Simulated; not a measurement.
Born–Oppenheimer molecular dynamics of FGaH₄Se (7 atoms, charge 0, multiplicity 1). It starts at the highest image of a converged band, a first-order saddle point between two minima.

These are results of RHF/def2-TZVP, not measurements.

```json
{
  "ensemble": "NVE (velocity Verlet)",
  "time step": "0.5 fs",
  "steps asked": "200",
  "starting velocities drawn for": "300 K",
  "seed": "3188"
}
```

Frames 2.5 fs apart, positions in Å.

Velocities at 70 fs (Å/ps):

```
Ga 1.31 -2.56 0.66
F -5.91 -15.83 5.37
H -26.18 -7.20 7.16
H -13.76 -19.98 0.48
H -14.58 -25.61 -3.54
Se 0.84 6.96 -2.00
H 9.70 -16.30 5.74
```

```xyz
7
Properties=species:S:1:pos:R:3 time_fs=70 energy_less_start_eV=-0.503 T=1078
Ga -0.659 -0.740 -0.202
F 0.726 -1.708 0.653
H -1.138 -1.243 -1.590
H -1.659 0.077 0.777
H 2.131 1.461 -0.635
Se 0.711 1.661 -0.565
H 0.736 2.061 0.833
7
Properties=species:S:1:pos:R:3 time_fs=72.5 energy_less_start_eV=-0.483 T=1048
Ga -0.655 -0.746 -0.200
F 0.709 -1.746 0.664
H -1.194 -1.263 -1.579
H -1.679 0.016 0.773
H 2.112 1.391 -0.645
Se 0.713 1.678 -0.570
H 0.759 2.018 0.846
7
Properties=species:S:1:pos:R:3 time_fs=75 energy_less_start_eV=-0.483 T=1048
Ga -0.651 -0.754 -0.196
F 0.685 -1.778 0.672
H -1.225 -1.283 -1.576
H -1.676 -0.057 0.765
H 2.123 1.309 -0.658
Se 0.714 1.696 -0.575
H 0.781 1.971 0.855
7
Properties=species:S:1:pos:R:3 time_fs=77.5 energy_less_start_eV=-0.475 T=1035
Ga -0.646 -0.763 -0.192
F 0.657 -1.806 0.675
H -1.222 -1.297 -1.573
H -1.665 -0.123 0.772
H 2.123 1.228 -0.672
Se 0.716 1.713 -0.580
H 0.803 1.922 0.859
7
Properties=species:S:1:pos:R:3 time_fs=80 energy_less_start_eV=-0.528 T=1117
Ga -0.640 -0.774 -0.186
F 0.624 -1.829 0.674
H -1.182 -1.302 -1.570
H -1.659 -0.168 0.809
H 2.082 1.162 -0.686
Se 0.718 1.730 -0.585
H 0.823 1.874 0.860
7
Properties=species:S:1:pos:R:3 time_fs=82.5 energy_less_start_eV=-0.590 T=1213
Ga -0.633 -0.786 -0.180
F 0.588 -1.848 0.671
H -1.111 -1.298 -1.575
H -1.656 -0.191 0.867
H 2.013 1.110 -0.703
Se 0.721 1.747 -0.590
H 0.841 1.831 0.860
7
Properties=species:S:1:pos:R:3 time_fs=85 energy_less_start_eV=-0.613 T=1249
Ga -0.627 -0.799 -0.173
F 0.549 -1.863 0.664
H -1.020 -1.285 -1.597
H -1.643 -0.201 0.924
H 1.960 1.057 -0.728
Se 0.724 1.764 -0.595
H 0.856 1.794 0.858
7
Properties=species:S:1:pos:R:3 time_fs=87.5 energy_less_start_eV=-0.629 T=1273
Ga -0.621 -0.813 -0.165
F 0.511 -1.877 0.656
H -0.916 -1.263 -1.636
H -1.608 -0.209 0.957
H 1.942 0.994 -0.764
Se 0.726 1.780 -0.599
H 0.869 1.768 0.852
7
Properties=species:S:1:pos:R:3 time_fs=90 energy_less_start_eV=-0.589 T=1212
Ga -0.616 -0.827 -0.157
F 0.473 -1.889 0.647
H -0.806 -1.226 -1.680
H -1.556 -0.214 0.959
H 1.929 0.940 -0.807
Se 0.729 1.796 -0.603
H 0.881 1.751 0.844
7
Properties=species:S:1:pos:R:3 time_fs=92.5 energy_less_start_eV=-0.512 T=1093
Ga -0.612 -0.841 -0.148
F 0.439 -1.903 0.640
H -0.696 -1.173 -1.710
H -1.507 -0.211 0.941
H 1.892 0.917 -0.849
Se 0.732 1.811 -0.608
H 0.895 1.744 0.836
7
Properties=species:S:1:pos:R:3 time_fs=95 energy_less_start_eV=-0.439 T=979
Ga -0.609 -0.855 -0.141
F 0.410 -1.921 0.635
H -0.593 -1.104 -1.715
H -1.484 -0.189 0.922
H 1.835 0.923 -0.887
Se 0.735 1.826 -0.612
H 0.914 1.746 0.830
7
Properties=species:S:1:pos:R:3 time_fs=97.5 energy_less_start_eV=-0.394 T=910
Ga -0.608 -0.867 -0.136
F 0.389 -1.944 0.635
H -0.505 -1.026 -1.699
H -1.497 -0.145 0.911
H 1.792 0.932 -0.928
Se 0.738 1.841 -0.616
H 0.941 1.755 0.824
```

Of the whole run (100 fs, mean temperature of the second half 1081 K): The conserved energy stayed within 0.044 meV per atom of its start (net change 0.012 meV per atom), so the integration is sound. The kinetic energy rose, since the run started high on the potential surface and went downhill. It ends in pieces (FGaH2 + H2Se), so much of that is their flight and rotation, not heat. A run of 0.1 ps of so small a system gives no equilibrium averages. The orbitals stay closed-shell, which can raise the energy where a bond breaks towards radicals; this wasn't checked here.

Time of the run: 8.1 min on 4 threads of Arm Neoverse N1 (shared host), peak memory 0.48 GiB.
